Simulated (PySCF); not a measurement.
Isomers of C3H7FSi. Theory: TDDFT CAM-B3LYP/def2-SVPD, vertical, gas phase, core orbitals frozen in the response in PySCF. Geometries: GFN2-xTB; one conformer of each isolated species. Triplets are in the Tamm–Dancoff approximation.

Question: Rank by computed S1–T1 gap, highest first.
A. `C=CC[SiH2]F`
B. `C=C[SiH2]CF`
C. `[SiH3][C@@H]1C[C@H]1F`
D. `C[Si@@H]1C[C@@H]1F`
E. `F[C@H]1CC[SiH2]1`

Answer: B (2.45 eV), A (2.24 eV), D (0.94 eV), E (0.64 eV), C (0.26 eV).

```json
{"SMILES": "C=C[SiH2]CF", "S1−T1 (eV)": "2.45", "S1 (eV)": "6.79", "T1 (eV)": "4.33", "S1 mainly": "H-1→L (43%)", "T1 mainly": "H→L (76%)", "f(S1)": "0.010"}
{"SMILES": "C=CC[SiH2]F", "S1−T1 (eV)": "2.24", "S1 (eV)": "6.58", "T1 (eV)": "4.34", "S1 mainly": "H→L (91%)", "T1 mainly": "H→L (56%)", "f(S1)": "0.123"}
{"SMILES": "C[Si@@H]1C[C@@H]1F", "S1−T1 (eV)": "0.94", "S1 (eV)": "6.11", "T1 (eV)": "5.17", "S1 mainly": "H→L (69%)", "T1 mainly": "H→L+1 (70%)", "f(S1)": "0.007"}
{"SMILES": "F[C@H]1CC[SiH2]1", "S1−T1 (eV)": "0.64", "S1 (eV)": "6.72", "T1 (eV)": "6.08", "S1 mainly": "H→L (78%)", "T1 mainly": "H→L (84%)", "f(S1)": "0.030"}
{"SMILES": "F[C@@H]1C[C@H]1[SiH3]", "S1−T1 (eV)": "0.26", "S1 (eV)": "7.76", "T1 (eV)": "7.50", "S1 mainly": "H→L (68%)", "T1 mainly": "H→L (52%)", "f(S1)": "0.014"}
```

H and L stand for HOMO and LUMO. For `C=C[SiH2]CF` and `C[Si@@H]1C[C@@H]1F` the leading configurations of S1 and T1 differ. Singlets come from full response and triplets from the Tamm–Dancoff approximation.

Run times: 5 timed runs behind this (TDDFT CAM-B3LYP/def2-SVPD; inputs of 12 atoms) took 16 to 36 s of wall time each (median 24 s), on one thread of various Arm Neoverse and Intel Xeon processors (where recorded). Some hosts were shared, so the times are rough.
